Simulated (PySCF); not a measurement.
CH11NSi3.
Geometry (PBE0-D3(BJ)/def2-SVP, Å), atoms numbered from 1 in this order:
```
atom  x, y, z in Å
N1     2.691    0.322   -0.852
Si2    2.232   -0.131    0.765
Si3   -0.009   -0.811    0.656
C4    -1.028    0.476   -0.288
Si5   -2.867    0.089   -0.405
H6     3.673    0.472   -1.060
H7     2.127    1.012   -1.338
H8     2.353    0.949    1.809
H9     3.137   -1.242    1.194
H10   -0.578   -0.986    2.032
H11   -0.117   -2.128   -0.050
H12   -0.622    0.566   -1.310
H13   -0.907    1.460    0.196
H14   -3.590    1.146   -1.180
H15   -3.465    0.014    0.963
H16   -3.079   -1.224   -1.088
```

Theory: PySCF 2.14.0, PBE0-D3(BJ)/def2-SVP geometry optimisation, gas phase.

Masses are those of the commonest isotopes; rigid-rotor values at the optimised geometry. The values belong to one conformer with, in the numbering `[NH2:1][SiH2:2][SiH2:3][CH2:4][SiH3:5]`, H–N1–Si2–Si3 -168° and 54°, N1–Si2–Si3–C4 -49°, Si2–Si3–C4–Si5 -178°.

(1) Give the principal moments of inertia and the rotational constants in MHz.

(2) What kind of rotor is it?

(3) What does the inertial defect say?

(4) Give the other two planar moments, Paa and Pbb, and the rms extents of the mass along the axes.

(5) Predict some low-J microwave lines.

(6) Estimate the classical rotational partition function at 100 K, 200 K and 500 K.

## Answers

(1) Ia = 89.74, Ib = 577.05, Ic = 631.45 u·Å²; 505379 MHz·u·Å²/I gives A = 5631, B = 875.8, C = 800.3 MHz.

(2) A near-prolate asymmetric top. Ray's parameter κ = (2B − A − C)/(A − C) = -0.969; −1 is the prolate and +1 the oblate limit.

(3) Not planar: Δ = Ic − Ia − Ib = -35.34 u·Å². For a rigid frame Δ = −2 Σ m c², so Σ m c² = 17.67 u·Å² lies off the ab plane: 11.44 from hydrogen and 6.23 from heavier atoms. The atom farthest from that plane is 1.74 Å away.

(4) Paa = Σ m a² = (Ib + Ic − Ia)/2 = 559.38 and Pbb = Σ m b² = (Ia + Ic − Ib)/2 = 72.07 u·Å². With the mass M = 121.02 u, the rms extents √(P/M) along a, b and c are 2.15, 0.77, 0.38 Å.

(5) The dipole components are |μa| = 0.93 D, |μb| = 1.81 D, |μc| = 0.65 D. Intensities carry the squares of the components, which stand as 0.26 : 1.00 : 0.13 (a : b : c). Some lines, for components of 0.1 D or more:

| type | branch | J(Ka,Kc) | MHz | lower level (cm⁻¹) |
| --- | --- | --- | --- | --- |
| a | R | 2(1,1) ← 1(1,0) | 3428 | 0.217 |
| b | Q | 1(1,0) ← 1(0,1) | 4831 | 0.056 |
| a | R | 3(1,3) ← 2(1,2) | 4915 | 0.324 |
| a | R | 3(0,3) ← 2(0,2) | 5025 | 0.168 |
| a | R | 3(2,2) ← 2(2,1) | 5028 | 0.807 |
| b | R | 1(1,1) ← 0(0,0) | 6432 | 0.000 |
| a | R | 4(0,4) ← 3(0,3) | 6696 | 0.335 |
| a | R | 4(3,1) ← 3(3,0) | 6706 | 1.774 |
| a | R | 4(2,2) ← 3(2,1) | 6713 | 0.975 |
| b | R | 2(1,2) ← 1(0,1) | 8032 | 0.056 |
| c | R | 2(1,1) ← 1(0,1) | 8259 | 0.056 |
| c | Q | 4(2,3) ← 4(1,3) | 14004 | 0.731 |
| c | Q | 3(2,2) ← 3(1,2) | 14154 | 0.503 |
| b | Q | 2(2,0) ← 2(1,1) | 14268 | 0.331 |
| b | R | 2(2,1) ← 1(1,0) | 17694 | 0.217 |
| c | R | 2(2,0) ← 1(1,0) | 17695 | 0.217 |
| c | R | 2(2,1) ← 1(1,1) | 17770 | 0.215 |
| b | R | 2(2,0) ← 1(1,1) | 17771 | 0.215 |
| b | R | 4(2,3) ← 3(1,2) | 20858 | 0.503 |
| c | R | 4(2,2) ← 3(1,2) | 20871 | 0.503 |
| b | Q | 3(3,1) ← 3(2,2) | 23967 | 0.975 |
| b | Q | 4(3,2) ← 4(2,3) | 23969 | 1.199 |
| b | R | 3(3,1) ← 2(2,0) | 28995 | 0.807 |
| c | R | 3(3,0) ← 2(2,0) | 28995 | 0.807 |
| b | R | 3(3,0) ← 2(2,1) | 28995 | 0.807 |
| c | R | 4(4,1) ← 3(3,1) | 40258 | 1.774 |
| b | R | 4(4,0) ← 3(3,1) | 40258 | 1.774 |

(6) Point group C1, symmetry number σ = 1; q = (√π/σ)·√((kT/h)³/(ABC)), k/h = 20836.6 MHz/K: 84900 at 100 K, 240000 at 200 K, 949000 at 500 K.

Stationary, but not proved a minimum. No vibrational averaging or centrifugal distortion is included, and the geometry carries the error of its method. A rigid rotor knows nothing of inversion at nitrogen or internal rotation, which can split or shift real lines. Quadrupole hyperfine structure (14N) is left out.

Time and hardware: the PBE0-D3(BJ)/def2-SVP geometry optimisation behind this (16 atoms in its input) needed 1.9 min (wall time) on one thread of Intel Xeon Platinum 8375C, with a peak memory of 0.51 GiB. The host was shared with other jobs.
